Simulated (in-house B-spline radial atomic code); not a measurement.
Orbital energies and mean radii along the 77-electron series, configuration [Xe] 4f14 5d9. The effective charge is n√(-2ε), a non-relativistic measure. Computed with a B-spline radial code for spherical atoms: Dirac-Hartree-Fock, average of the configuration, finite nuclei.

For ions that NIST doesn't list, the configuration is carried over from the isoelectronic series.

| ion | Z | energy of 5d5/2 (Eh) | mean radius of 5d5/2 (bohr) | energy of 5s1/2 (Eh) | mean radius of 5s1/2 (bohr) | energy of 4f7/2 (Eh) | mean radius of 4f7/2 (bohr) | effective charge of 5d5/2 |
| --- | --- | --- | --- | --- | --- | --- | --- | --- |
| Rg34+ | 111 | -43.461 | 0.55263 | -63.865 | 0.4498 | -73.208 | 0.25486 | 46.616 |
| Cn35+ | 112 | -45.489 | 0.54315 | -66.764 | 0.4416 | -76.403 | 0.25121 | 47.691 |
| Fl37+ | 114 | ? | ? | ? | ? | ? | ? | ? |
| Mc38+ | 115 | -51.823 | 0.51665 | -75.935 | 0.41818 | -86.35 | 0.2409 | 50.903 |
| Lv39+ | 116 | ? | ? | ? | ? | ? | ? | ? |
| Ts40+ | 117 | -56.251 | 0.50044 | -82.458 | 0.40346 | -93.281 | 0.23451 | 53.034 |
| Og41+ | 118 | -58.527 | 0.49272 | -85.85 | 0.39635 | -96.837 | 0.23144 | 54.096 |

(1) Fill in the row of Fl37+.

(2) Fill in the row of Lv39+.

(3) How does the screening of 5d5/2 change?

## Answers

(1) energy of 5d5/2 (Eh): -49.67; mean radius of 5d5/2 (bohr): 0.52517; energy of 5s1/2 (Eh): -72.797; mean radius of 5s1/2 (bohr): 0.4258; energy of 4f7/2 (Eh): -82.974; mean radius of 4f7/2 (bohr): 0.24424; effective charge of 5d5/2: 49.835.

(2) energy of 5d5/2 (Eh): -54.016; mean radius of 5d5/2 (bohr): 0.50841; energy of 5s1/2 (Eh): -79.154; mean radius of 5s1/2 (bohr): 0.41074; energy of 4f7/2 (Eh): -89.786; mean radius of 4f7/2 (bohr): 0.23766; effective charge of 5d5/2: 51.969.

(3) Z less the effective charge goes from 64.38 at Z = 111 to 63.90 at Z = 118.

Run times: 7 timed runs behind this took 0.82 to 1.7 s of wall time each (median 1.2 s), on one thread (processor not recorded).
